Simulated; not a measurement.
Reactions of C₂H₅BS, SMILES `BSC=C`.

Gas-phase electronic energies from the program, PBE0-D4/def2-TZVP geometries. CCSD(T)/CBS is the MP2 limit (def2-TZVPP, def2-QZVPP) plus CCSD(T) − MP2 in def2-TZVPP, frozen cores. This one scheme is used for every species. DFT in def2-TZVPP. Elements past krypton have def2 core potentials. For Se, Sn outer-core shells are correlated without core-valence functions, which leaves a few kJ/mol of doubt a bond. Scalar relativity is left out up to krypton. One conformer a species, not always the lowest.

```json
{"reaction": "`BSC=C` + `NC[SeH]` → `C=CC(N)[SeH]` + `BS`", "CCSD(T)/CBS(def2) (kcal/mol)": "-4.4"}
{"reaction": "`BSC=C` + `O[SiH](S)Cl` → `BO[SiH](S)Cl` + `C=CS`", "CCSD(T)/CBS(def2) (kcal/mol)": "?"}
{"reaction": "`BSC=C` + `[NH2][SnH3]` → `[BH2][SnH2][NH2]` + `C=CS`", "CCSD(T)/CBS(def2) (kcal/mol)": "?"}
{"reaction": "`BSC=C` + `F[SiH]1CC1` → `B[C@@H]1C[Si@@H]1F` + `C=CS`", "CCSD(T)/CBS(def2) (kcal/mol)": "13.3"}
{"reaction": "`BSC=C` + `O[SiH2]F` → `B[SiH](O)F` + `C=CS`", "CCSD(T)/CBS(def2) (kcal/mol)": "34.0"}
{"reaction": "`BSC=C` + `OCc1ccccc1` → `C=COCc1ccccc1` + `BS`", "CCSD(T)/CBS(def2) (kcal/mol)": "5.9"}
{"reaction": "`BSC=C` + `F[SiH](Cl)O[SiH3]` → `B[Si](F)(Cl)O[SiH3]` + `C=CS`", "CCSD(T)/CBS(def2) (kcal/mol)": "32.1"}
```

Q: Fill in the missing values. (Estimate.)

A: The calculation gave: `BSC=C` + `O[SiH](S)Cl` → `BO[SiH](S)Cl` + `C=CS`: -5.1 kcal/mol; `BSC=C` + `[NH2][SnH3]` → `[BH2][SnH2][NH2]` + `C=CS`: +28.3 kcal/mol.

Largest T1 diagnostic: 0.015, for `BS`.

Wall times of runs on species here (5 to 20 atoms): PBE0-D4/def2-TZVPP single point (17 runs), 0.55 to 7.5 s each on 2 to 6 threads, plus one NVIDIA H100 GPU for 2 of the runs; CCSD(T)/def2-QZVPP single point (2 runs), 12 s to 5.6 min each on 2 to 4 threads. They ran on various AMD EPYC, Arm Neoverse and Intel Xeon processors (where recorded). Some hosts and some GPUs were shared, so the times are rough. The program was a development build.
